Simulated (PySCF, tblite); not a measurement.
Isomers of C4H12NSi2 (doublet state). Calculated harmonic vibrations of the isolated species, GFN2-xTB (tblite), most abundant isotopes, no scaling. Errors from tens to a few hundred cm⁻¹ against measured bands are possible. Modes of hydrogen on silicon can be 10 to 20 % off. One conformer each. Open shells enter through the occupations alone, without spin polarisation, and single modes of such species can be off by tens of per cent.

Electronic energies: B3LYP/pcH-1 single points on the GFN2-xTB geometries (PySCF, gas phase).

| SMILES | electronic energy, lowest = 0 (kJ/mol) |
| --- | --- |
| [SiH3][SiH]NCC1CC1 | 32.2 |
| C[SiH]N([SiH3])C1CC1 | 0.0 |
| [SiH3][SiH2]N[CH]C1CC1 | 60.8 |
| [SiH2][SiH2]NCC1CC1 | 48.8 |
| [SiH3][SiH2]NC[C@@H]1[CH]C1 | 143.1 |

How do GFN2-xTB zero-point energies change the relative energies?

```
                     SMILES  ZPE (kJ/mol)  of it from modes above 1550 cm⁻¹  electronic (kJ/mol)  with ZPE, lowest = 0 (kJ/mol)  lowest mode (cm⁻¹)  rings
       C[SiH]N([SiH3])C1CC1         381.1                             199.3                  0.0                            0.0                  18      1
         [SiH3][SiH]NCC1CC1         385.5                             199.7                 32.2                           36.6                  34      1
        [SiH2][SiH2]NCC1CC1         383.3                             198.7                 48.8                           51.0                  33      1
     [SiH3][SiH2]N[CH]C1CC1         369.2                             196.6                 60.8                           48.9                 10i      1
[SiH3][SiH2]NC[C@@H]1[CH]C1         370.3                             194.1                143.1                          132.3                  26      1
```

The zero-point energies span 16.3 kJ/mol, from `[SiH3][SiH2]N[CH]C1CC1` to `[SiH3][SiH]NCC1CC1`. Slightly imaginary modes are left out of the zero-point energy: `[SiH3][SiH2]N[CH]C1CC1` 10.0i cm⁻¹. The lowest isomer stays, but the order above it changes.

And how do the electronic energies of GFN2-xTB itself compare?

`C[SiH]N([SiH3])C1CC1` 0.0; `[SiH3][SiH]NCC1CC1` 62.7; `[SiH2][SiH2]NCC1CC1` 67.7; `[SiH3][SiH2]N[CH]C1CC1` 82.8; `[SiH3][SiH2]NC[C@@H]1[CH]C1` 183.0 kJ/mol, lowest = 0. Against the energies above, taken from the same isomer `C[SiH]N([SiH3])C1CC1`, the largest difference is 39.9 kJ/mol.

What do entropy and thermal enthalpy add at 298.15 K and 1 bar (rigid rotor, harmonic oscillator, one conformer each)?

| SMILES | point group | symmetry number | S (J/(mol K)) | H − H(0) (kJ/mol) | ZPE + H − H(0) − TS (kJ/mol) |
| --- | --- | --- | --- | --- | --- |
| [SiH3][SiH]NCC1CC1 | C1 | 1 | 439.4 | 30.40 | 284.9 |
| [SiH2][SiH2]NCC1CC1 | C1 | 1 | 439.4 | 30.72 | 283.0 |
| [SiH3][SiH2]NC[C@@H]1[CH]C1 | C1 | 1 | 442.9 | 31.09 | 269.3 |

S holds R ln(2S + 1) for the spin.

Not tabulated: `C[SiH]N([SiH3])C1CC1` (lowest mode only 18 cm⁻¹); `[SiH3][SiH2]N[CH]C1CC1` (lowest mode only 10i cm⁻¹).

Wall-clock times with 19 atoms in the input: PySCF (5 runs), 1.7 to 5.1 min each. They ran on one thread of various AMD EPYC, Arm Neoverse and Intel Xeon processors. The hosts were shared with other jobs, which can slow a run.
